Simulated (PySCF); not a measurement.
A series of related compounds: In(PH3)Cl3 ([PH3]->[In]([Cl])([Cl])[Cl], Cl$_{3}$H$_{3}$InP); In(H2O)Cl3 (SMILES [OH2]->[In]([Cl])([Cl])[Cl]); SMILES [SH2]->[In]([Cl])([Cl])[Cl], Cl$_{3}$H$_{2}$InS; SMILES [NH3]->[In]([Cl])([Cl])[Cl], Cl$_{3}$H$_{3}$InN; In(NMe3)Cl3 (C[N](C)(C)->[In]([Cl])([Cl])[Cl], C$_{3}$H$_{9}$Cl$_{3}$InN); SMILES [Cl][In]([Cl])([Cl])<-[AsH3], AsCl$_{3}$H$_{3}$In.

Computational details: NMR shieldings at PBE0/pcSseg-1 (def2-TZVP on In)/GIAO, structure optimised with PBE0-D3(BJ)/def2-SVP, in PySCF 2.14 (no solvent, rapidly exchanging positions averaged, scalar relativity only through the core potential, one conformer).

References, each an isolated molecule treated in the same way: HCl for ³⁵Cl (σref 943.27); ¹H (σref 31.27) against TMS.

Problem. How does the ³⁵Cl shift change along the series?

Solution. 
```
   compound              change  δ (ppm)  HOMO–LUMO gap (eV)
 In(PH3)Cl3   donor: NH3 to PH3       11                6.74
 In(H2O)Cl3   donor: NH3 to H2O        1                6.73
 In(H2S)Cl3   donor: NH3 to H2S       25                6.67
 In(NH3)Cl3                base      -25                6.89
In(NMe3)Cl3  donor: NH3 to NMe3      -49                6.94
In(AsH3)Cl3  donor: NH3 to AsH3       19                6.65
```

Problem. How does the ¹H shift change along the series?

Solution. 
```json
{"compound": "In(PH3)Cl3", "change": "donor: NH3 to PH3", "δ (ppm)": "3.62", "HOMO–LUMO gap (eV)": "6.74"}
{"compound": "In(H2O)Cl3", "change": "donor: NH3 to H2O", "δ (ppm)": "2.88", "HOMO–LUMO gap (eV)": "6.73"}
{"compound": "In(H2S)Cl3", "change": "donor: NH3 to H2S", "δ (ppm)": "2.69", "HOMO–LUMO gap (eV)": "6.67"}
{"compound": "In(NH3)Cl3", "change": "base", "δ (ppm)": "1.84", "HOMO–LUMO gap (eV)": "6.89"}
{"compound": "In(NMe3)Cl3", "change": "donor: NH3 to NMe3", "δ (ppm)": "2.54", "HOMO–LUMO gap (eV)": "6.94"}
{"compound": "In(AsH3)Cl3", "change": "donor: NH3 to AsH3", "δ (ppm)": "3.81", "HOMO–LUMO gap (eV)": "6.65"}
```

In is described by an effective core potential, so it has no shielding of its own here; spin–orbit effects on the atoms bonded to it, which can be large, are absent, and the values of these neighbours are rough.

Run times: 6 timed runs behind this (PBE0/pcSseg-1 In:def2-TZVP NMR shielding; inputs of 7 to 17 atoms) took 12 to 70 s of wall time each (median 17 s), on one thread of Arm Neoverse V1 (where recorded). Some hosts were shared, so the times are rough.
